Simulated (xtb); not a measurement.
xtb input (GFN2-xTB):

```bash
xtb mol.xyz --gfn 2 --ohess tight --chrg 0 --uhf 0
```
mol.xyz:
```
4

Bi     0.02243133     0.00490157     0.86139864
F     -1.32667983    -1.01949242    -0.26062898
F     -0.17168747     1.69232151    -0.24508456
F      1.57542537    -0.64052360    -0.26577867
```

End of the output:

```
       2    138.36    -0.84269 ( 98.32%)    -0.75477 (  1.68%)    -0.84122
Note: The following floating-point exceptions are signalling: IEEE_UNDERFLOW_FLAG IEEE_DENORMAL
normal termination of xtb
       3    160.86    -0.75721 ( 99.08%)    -0.71018 (  0.92%)    -0.75678
   ------------------------------------------------------------------------

   temp. (K)  partition function   enthalpy   heat capacity  entropy
                                   cal/mol     cal/K/mol   cal/K/mol   J/K/mol
 298.15  VIB   11.8                 1762.798      9.927     10.806
         ROT  0.444E+05              888.752      2.981     24.245
         INT  0.524E+06             2651.550     12.908     35.051
         TR   0.420E+28             1481.254      4.968     42.615
         TOT                        4132.8042    17.8757    77.6657   324.9534

       T/K    H(0)-H(T)+PV         H(T)/Eh          T*S/Eh         G(T)/Eh
   ------------------------------------------------------------------------
    298.15    0.658604E-02    0.104896E-01    0.369015E-01   -0.264119E-01
   ------------------------------------------------------------------------

         :::::::::::::::::::::::::::::::::::::::::::::::::::::
         ::                  THERMODYNAMIC                  ::
         :::::::::::::::::::::::::::::::::::::::::::::::::::::
         :: total free energy         -16.649033833108 Eh   ::
         ::.................................................::
         :: total energy              -16.622621939395 Eh   ::
         :: zero point energy           0.003903552277 Eh   ::
         :: G(RRHO) w/o ZPVE           -0.030315445990 Eh   ::
         :: G(RRHO) contrib.           -0.026411893713 Eh   ::
         :::::::::::::::::::::::::::::::::::::::::::::::::::::

optimized geometry written to: xtbopt.xyz

           -------------------------------------------------
          | TOTAL ENERGY              -16.622621939395 Eh   |
          | TOTAL ENTHALPY            -16.612132344444 Eh   |
          | TOTAL FREE ENERGY         -16.649033833108 Eh   |
          | GRADIENT NORM               0.000027543448 Eh/α |
          | HOMO-LUMO GAP               7.259921056659 eV   |
           -------------------------------------------------

------------------------------------------------------------------------
------------------------------------------------------------------------
 total:
 SCF:
 ANC optimizer:
 analytical hessian:
```
